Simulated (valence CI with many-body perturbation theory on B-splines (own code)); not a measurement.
## Valence orbitals of Lv⁹³⁺

Calculated by valence CI with perturbative core correlation (CI+MBPT): five valence electrons over a frozen Dirac-Fock core [Ar], radial functions for each j: 7 s, 7 p, 8 d, 6 f, 4 g, 1 h, with the one-electron correlation potential Σ1, the two-electron term Σ2, the three-electron term Σ3, Breit, model QED; selected CI, second order for the rest, scaled by the run's own slope (own B-spline code, finite nucleus).

No measured spectrum was set against this ion. As an estimate, large intervals hold to a few tenths of a per cent, small ones and those within an open d or f shell to about a per cent. Excitations out of the core, of the other parity, are not computed and may begin above about 466 eV (a cautious bound); beyond it only levels of the ground parity were kept, without lifetimes. Only levels of the ground parity were solved; by the run's estimate the other parity begins above the list, which can be wrong where configurations are misplaced. The start configuration was taken from a lighter ion of the sequence.

These are the spectroscopic orbitals of the CI (the correlating ones are not listed), shaped by the core and the other valence electrons. h is the expectation value of the core's Dirac-Fock operator, without the valence repulsion; Σ1 is computed up to l = 3 at one energy for each symmetry, that of its lowest orbital but kept below the first core excitation, so for empty shells it is not the orbital's own correlation shift; Breit and QED include the response of the core.

```csv
Orbital,h (hartree),Σ1 (cm⁻¹),Breit (cm⁻¹),QED (cm⁻¹),⟨r⟩ (bohr)
4s1/2,-391.22,-11286,111037,78840,0.1911
5s1/2,-237.61,-4107,51241,37989,0.3158
6s1/2,-159.33,-2021,27298,20941,0.4728
4p1/2,-384.99,-13510,175218,21861,0.1845
5p1/2,-234.55,-5025,82889,10577,0.3103
6p1/2,-157.62,-2518,43458,5845,0.4684
4p3/2,-333.43,-9496,64381,20852,0.2158
5p3/2,-209.41,-3842,32427,10657,0.3494
6p3/2,-143.54,-1986,22422,6087,0.5158
3d3/2,-593.78,-25859,169573,-5094,0.09400
4d3/2,-325.32,-12922,65026,-399,0.1996
5d3/2,-205.46,-5211,32537,45.2,0.3362
3d5/2,-570.86,-16703,90709,4374,0.09990
4d5/2,-316.05,-10801,36132,2928,0.2068
5d5/2,-200.77,-4206,18204,1668,0.3451
4f5/2,-309.45,-29326,14098,-2519,0.1802
5f5/2,-197.7,-11287,6405,-1197,0.3202
4f7/2,-305.82,-18455,4301,-412,0.1837
5f7/2,-195.77,-7227,2268,-124,0.3243
5g7/2,-194.05,,1311,-453,0.2864
5g9/2,-193.05,,202,103,0.2888
```

Among the shells of the start configuration 3d5, Σ1 is largest in size for 3d3/2, where it is 0.020 % of h.

Lowest root of each symmetry, sizes in configuration state functions:

```tsv
J	Parity	Roots	Reference	Variational	Second order	Change by selected CI (cm⁻¹)	Change by second order (cm⁻¹)
1/2	even	2	74	16415	3124	-29736	-2
3/2	even	3	127	25422	54849	-27067	-15
5/2	even	4	152	25301	64757	-28354	-34
7/2	even	3	137	24045	23563	-25872	-90
9/2	even	2	107	24157	19866	-26631	-76
11/2	even	2	67	24456	11798	-24827	-23
```

Run time: the calculation behind this took 30 s (wall time) on one thread of Intel Xeon at 2.3 GHz. The host was shared, so the time is rough.
